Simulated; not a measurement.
Reactions of C₃H₆Si (`C=C=C[SiH3]`).

Program: an electronic-structure code. Geometries: PBE0-D4/def2-TZVP. ΔE: electronic, gas phase. CCSD(T)/CBS adds triple-zeta CCSD(T) − MP2 to the extrapolated MP2 energy (def2 sets, frozen cores). This one scheme is used for every species. For Ga outer-core shells are correlated without core-valence functions, which leaves a few kJ/mol of doubt a bond. Scalar relativity is left out up to krypton. One conformer a species, not always the lowest.

| reaction | MP2/CBS(def2) (kJ/mol) | HF/CBS(def2) (kJ/mol) | CCSD(T)/CBS(def2) (kJ/mol) |
| --- | --- | --- | --- |
| `C=C=C[SiH3]` + `CS[Si]O` → `CS[Si]O[SiH3]` + `C=C=C` | -77 | -97 | -80 |
| `C=C=C[SiH3]` + `F[CH2][AlH][F]` → `[F][AlH][CH](F)[SiH3]` + `C=C=C` | 20 | 23 | 15 |
| `C=C=C[SiH3]` + `OB(Cl)CF` → `FCB(Cl)O[SiH3]` + `C=C=C` | -87 | -106 | -88 |
| `C=C=C[SiH3]` + `[OH][Ga]([OH])[OH]` → `[OH][Ga]([OH])[O][SiH3]` + `C=C=C` | -85 | -110 | -87 |
| `C=C=C[SiH3]` + H₂S → `C=C=CS` + SiH₄ | 60 | 64 | 59 |
| `C=C=C[SiH3]` + `C=C(F)S` → `C=C(F)S[SiH3]` + `C=C=C` | -49 | -44 | -48 |
| `C=C=C[SiH3]` + `C=C(O)Cl` → `C=C(Cl)O[SiH3]` + `C=C=C` | -75 | -85 | -76 |
| `C=C=C[SiH3]` + H₂ → `C=C=C` + SiH₄ | 1 | -31 | -8 |

Largest T1 diagnostic: 0.014, for `[OH][Ga]([OH])[OH]`.

Wall-clock times of runs on species here: PBE0-D4/def2-TZVP vibrational analysis (12 runs), 0.15 s to 2.7 min each. They ran on 2 to 4 threads of various AMD EPYC, Arm Neoverse and Intel Xeon processors (where recorded). Some shared hosts; development build.
